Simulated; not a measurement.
Cu(NH3)(vinyl) (C₂H₆CuN), 10 atoms. Hardware: 4 threads of Arm Neoverse V1 on a shared host.

Correlated methods freeze 12 core orbitals.

Problem. How many basis functions does each of these runs have, and roughly what does it cost? PBE-D4/def2-SVP, charge 0 singlet, relaxation, 7 steps; PBE0-D4/def2-SVP, charge 0 unrestricted singlet, energy with a search over starts; BLYP-D4/def2-TZVP, charge 0 triplet, energy, from earlier orbitals; HF/STO-3G, charge 0 singlet, energy; PBE-QIDH/def2-TZVP, charge 0 triplet, energy, from earlier orbitals; PBE-D4/def2-TZVP, charge 0 triplet, energy, from earlier orbitals; r2SCAN-D4/def2-TZVP, charge 1 doublet at the geometry of the charge 0 singlet, energy, from earlier orbitals; ωB97X-V/def2-TZVP, charge 0 triplet, energy, from earlier orbitals; HF/STO-3G, charge 0 triplet, energy; CCSD(T)/def2-TZVPP, charge 0 singlet, energy, from earlier orbitals; PBE-QIDH/def2-TZVP, charge 0 singlet, energy, from earlier orbitals; PBE-D4/def2-TZVPD, charge -1 doublet at the geometry of the charge 0 singlet, energy, from earlier orbitals.

Solution. Other jobs shared the machine, so times can vary by a factor of up to 3. A dash marks memory too small to be measured apart from the calling script's.

```csv
run,functions,fitting or Cholesky vectors,wall time,peak host memory (GiB)
"HF/STO-3G, charge 0 singlet, energy",39,442,0.35 s,–
"HF/STO-3G, charge 0 triplet, energy",39,443,0.5 s,–
"PBE-D4/def2-TZVP, charge 0 triplet, energy, from earlier orbitals",174,1232,3 s,–
"BLYP-D4/def2-TZVP, charge 0 triplet, energy, from earlier orbitals",174,1232,3 s,–
"PBE0-D4/def2-SVP, charge 0 unrestricted singlet, energy with a search over starts",103,1096,3.3 s,–
"PBE-QIDH/def2-TZVP, charge 0 singlet, energy, from earlier orbitals",174,1363,3.9 s,–
"PBE-D4/def2-TZVPD, charge -1 doublet at the geometry of the charge 0 singlet, energy, from earlier orbitals",213,1302,5.5 s,–
"PBE-QIDH/def2-TZVP, charge 0 triplet, energy, from earlier orbitals",174,1364,7.5 s,–
"PBE-D4/def2-SVP, charge 0 singlet, relaxation, 7 steps",103,1220,10 s,–
"ωB97X-V/def2-TZVP, charge 0 triplet, energy, from earlier orbitals",174,1310,13 s,0.75
"r2SCAN-D4/def2-TZVP, charge 1 doublet at the geometry of the charge 0 singlet, energy, from earlier orbitals",174,1232,18 s,–
"CCSD(T)/def2-TZVPP, charge 0 singlet, energy, from earlier orbitals",241,1483,8.5 min,2.1
```
